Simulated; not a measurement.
## Relative stability

The two ends of one reaction step of C2H7BF2, closed shell (PBE0-D4/def2-TZVP).

A:

```xyz
12
angstrom
B -1.0263 0.7602 -0.3795
C 0.0991 -0.2097 -0.8494
C 0.3543 -1.4131 0.0483
F -1.2697 1.8952 -1.0160
F -1.8067 0.5017 0.6578
H 1.0293 2.0493 1.5449
H 0.5132 1.7452 1.9908
H -0.1631 -0.5326 -1.8661
H 1.0123 0.3820 -0.9863
H 0.6618 -1.1029 1.0493
H 1.1408 -2.0534 -0.3560
H -0.5450 -2.0219 0.1621
```

B:

```xyz
12
angstrom
B -1.5408 1.7685 0.4879
C 1.0230 -0.1890 -0.4691
C 0.5427 -1.5532 -0.0064
F -2.0365 1.7836 -0.7287
F -1.8893 0.7824 1.2835
H 1.1035 0.5110 0.3678
H -0.8125 2.6319 0.8648
H 0.3456 0.2435 -1.2104
H 2.0107 -0.2468 -0.9325
H 1.2281 -1.9880 0.7247
H 0.4680 -2.2512 -0.8434
H -0.4423 -1.4928 0.4615
```

Basis: def2-TZVPP; cores frozen in the correlated methods. B3LYP uses VWN-RPA correlation.

(1) Which structure is lower at CCSD(T), and by how much? (Judge from chemistry; the value comes from the calculation.)

No T1 diagnostic of these runs exceeds 0.012.

## Answers

(1) By the calculation: B, by 4.61 kcal/mol (electronic energy, against the other). By their contacts, A is a complex of C₂H₅BF₂ ([CH3][CH2][B]([F])[F]) + H₂ and B is a complex of BHF₂ ([F][BH][F]) + C₂H₆ (CC).

All methods give the same order:

```csv
method,E(B) − E(A) (kcal/mol)
SPW92,-1.97
PBE-D4,-3.32
BLYP-D4,-4.26
r2SCAN-D4,-3.21
B97M-V,-3.79
PBE0-D4,-3.78
B3LYP-D4,-4.71
r2SCAN0-D4,-3.67
BHLYP-D4,-5.52
CAM-B3LYP-D4,-4.87
wB97X-V,-4.20
wB97M-V,-3.75
B2PLYP,-5.35
PBE-QIDH,-4.23
RPA on PBE,-5.00
HF,-8.30
MP2,-4.13
CCSD,-5.25
CCSD(T),-4.61
```

Labels in which every atom is bracketed show which atoms are joined, not bond orders.

For scale, one of the runs: CCSD(T)/def2-TZVPP, 253 basis functions, launched by `dft run in.yaml --threads 8 --pin off --events-out ev --progress --plain --max-ram 19148MiB`. The run took 100 s on 8 CPU threads of an Arm Neoverse V1 (shared host), with 6.1 GiB of host memory at its peak.
